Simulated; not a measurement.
Reactions of CH$_{5}$BFGaO (`CO[B](F)[GaH2]`).

Program: an electronic-structure code. Geometries: PBE0-D4/def2-TZVP. ΔE: electronic, gas phase. CCSD(T)/CBS is the MP2 limit (def2-TZVPP, def2-QZVPP) plus CCSD(T) − MP2 in def2-TZVPP, frozen cores. This one scheme is used for every species, atoms too. For atomizations the MP2-based limit and the directly extrapolated one differ by several kJ/mol either way, and by 10 to 25 for some Ge, Se and Sn compounds, so smaller differences from it don't rank the levels. DFT in def2-TZVPP. Open shells (•) are unrestricted, without spin–orbit coupling. Spin–orbit coupling would lower the free atoms: a little for B, C, F, O; clearly for Ga. Bonds to As, Br, Ga are less sure, by a few kJ/mol each and by 10 to 20 or more in all where they break to atoms, as the def2 sets lack core-valence functions. Scalar relativity is left out up to krypton. One conformer a species, not always the lowest. Close contacts that the SMILES don't draw, and that count in the energies: Ga···F 2.18 Å in `FCB[O][GaH2]`.

```tsv
reaction	PBE-D4 (kJ/mol)	HF/CBS(def2) (kJ/mol)	CCSD(T)/CBS(def2) (kJ/mol)
`CO[B](F)[GaH2]` → `FCB[O][GaH2]`	27	19	18
`CO[B](F)[GaH2]` + `OBCF` → `FCB[O][GaH2]` + `COBF`	-119	-144	-136
`CO[B](F)[GaH2]` + `C#C[SiH](F)F` → `C#C[Si](F)(F)[GaH2]` + `COBF`	-26	-21	-18
`CO[B](F)[GaH2]` + `N[AsH2]` → `N[AsH][GaH2]` + `COBF`	-69	-70	-70
`CO[B](F)[GaH2]` + HBr → `[GaH2][Br]` + `COBF`	-149	-189	-159
`CO[B](F)[GaH2]` → B• + C• + F• + Ga• + 5 H• + O•	3669	2680	3606
`CO[B](F)[GaH2]` + H₂ → `COBF` + `[GaH3]`	-26	-70	-33
`CO[B](F)[GaH2]` + HBr → `COB(F)Br` + `[GaH3]`	-80	-97	-83
`CO[B](F)[GaH2]` + H₂O → `COB(O)F` + `[GaH3]`	-126	-170	-132
`CO[B](F)[GaH2]` + HCl → `COB(F)Cl` + `[GaH3]`	-90	-111	-91
```

Largest T1 diagnostic: 0.014, for `FCB[O][GaH2]`.

Wall-clock times of runs on species here (2 to 10 atoms): CCSD(T)/def2-QZVPP single point (5 runs), 0.15 to 29 s each on 2 threads; PBE0-D4/def2-TZVPP single point (17 runs), 0.05 to 6 s each on 2 to 4 threads; PBE0-D4/def2-TZVP relaxation (17 runs), 0.15 s to 3.1 min each on 2 to 4 threads; PBE0-D4/def2-TZVP vibrational analysis (17 runs), 0.15 s to 2.7 min each on 2 to 4 threads. They ran on various AMD EPYC, Arm Neoverse and Intel Xeon processors (where recorded). Some hosts were shared, and the program was a development build.
